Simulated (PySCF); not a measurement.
C3H10Si3, SMILES C(=C)C1[SiH2][SiH2][SiH2]1. Heavy atoms are numbered as in [CH2:1]=[CH:2][CH:3]1[SiH2:4][SiH2:5][SiH2:6]1. Hydrogens are named by the atom that carries them.

The structure is a stationary point at B3LYP-D3(BJ)/def2-SVP. The structure was generated by enumeration, and PubChem lists no compound with its InChIKey, so it may never have been made. The values are those of a single conformer.

Level of theory: PBE0/def2-TZVP in PySCF.

Atomic charges (e), one atom of each kind:

| atom | meta-Löwdin | Löwdin |
|---|---|---|
| C1 (CH2) | -0.29 | -0.23 |
| C2 (CH) | [?] | -0.23 |
| C3 (CH) | [?] | -0.43 |
| Si4 (SiH2) | 0.37 | 0.19 |
| Si5 (SiH2) | 0.07 | 0.08 |
| H on C1 | [?] | 0.12 |
| H on C2 | [?] | 0.15 |
| H on C3 | 0.13 | 0.17 |
| H on Si4 | -0.08 | -0.02 |
| H on Si5 | [?] | -0.03 |

Question: Some entries are withheld; supply them. (An estimate is asked for; the answer gives what the named calculation found.)

Answer: 
- C2 (CH), meta-Löwdin: -0.09
- C3 (CH), meta-Löwdin: -0.50
- H on C1, meta-Löwdin: 0.11
- H on C2, meta-Löwdin: 0.11
- H on Si5, meta-Löwdin: -0.05

Computed Mayer and Wiberg (Löwdin basis) orders of the bonds:
```
bond     Mayer  Wiberg
-------  -----  ------
C1–C2     1.94    2.15
C2–C3     1.01    1.28
C3–Si4    0.94    1.04
Si4–Si5   0.96    1.08
C3–Si6    0.94    1.04
Si5–Si6   0.96    1.08
```
